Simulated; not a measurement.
H3AlCl2N (SMILES [NH3]->[Al]([Cl])[Cl]), doublet, at a GFN2-xTB geometry (such geometries of metal compounds can be far from the true shape) (the spin is typed, not shown lowest); MP2/STO-3G.

A correct input:

The program was given this input:
Input:
```yaml
crystal:
  periodic: [false, false, false]
  atoms:
    - {symbol: Al, position_ang: [0.48366782, 0.09131644, 0.53683836]}
    - {symbol: Cl, position_ang: [1.07137111, 0.91970298, -1.28103677]}
    - {symbol: Cl, position_ang: [-1.50047840, 0.23094568, 1.15324477]}
    - {symbol: N, position_ang: [0.12651682, -1.98422410, -0.42775110]}
    - {symbol: H, position_ang: [-0.58747859, -1.81195749, -1.13335513]}
    - {symbol: H, position_ang: [-0.23377482, -2.68085141, 0.21739859]}
    - {symbol: H, position_ang: [0.94277789, -2.36576328, -0.89622044]}
basis:
  gaussian:
    orbitals: STO-3G
magnetization: {spin_polarized: true, initial_magnetization: 1}
correlation: {method: mp2}
```

It converges to -1203.89074 Eh.

Edit:
```diff
 magnetization: {spin_polarized: true, initial_magnetization: 1}
-correlation: {method: mp2}
+correlation: {method: "DLPNO-CCSD(T)"}
```

Task: What does the program do after this edit?

Result: The method is typed in another program's spelling. The program stops before any SCF cycle: `Error: YAML parse error: error: line 15 column 23: unknown variant 'DLPNO-CCSD(T)', expected one of mp2, rpa, ccsd, ccsd_t, bccd, bccd_t, ccsdt, ccsdt_q, ccsdt_q_b, ccsdtq, fci, sc_nevpt2, fic_nevpt4_sd, fic_mrcisd_q, fic_mrcisd_q_relaxed`.

Edit:
```diff
 magnetization: {spin_polarized: true, initial_magnetization: 1}
-correlation: {method: mp2}
+correlation: {method: mp2, frozen_orbitals: {"Al": 0}}
```

Task: Predict the outcome of the edited job.

Result: frozen_orbitals names only one element. The program stops before any SCF cycle: `Error: "frozen_orbitals" has no count for Cl`.

Edit:
```diff
     orbitals: STO-3G
-magnetization: {spin_polarized: true, initial_magnetization: 1}
+magnetization: {spin_polarized: true, initial_magnetization: 2}
 correlation: {method: mp2}
```

Task: What happens when this is run?

Result: initial_magnetization was given the multiplicity, not the unpaired electrons. The program stops before any SCF cycle: `Error: a molecule whose nuclei and cores have a total charge of 57 cannot have a net charge of 0 together with 2 unpaired electrons`.

Edit:
```diff
   atoms:
-    - {symbol: Al, position_ang: [0.48366782, 0.09131644, 0.53683836]}
+    - {symbol: Al, position: [0.48366782, 0.09131644, 0.53683836]}
```

Task: Predict the outcome of the edited job.

Result: position was typed without its unit. The program stops before any SCF cycle: `Error: invalid value for 'crystal.atoms': an atom of a molecule in open space has symbol and position_ang alone`.
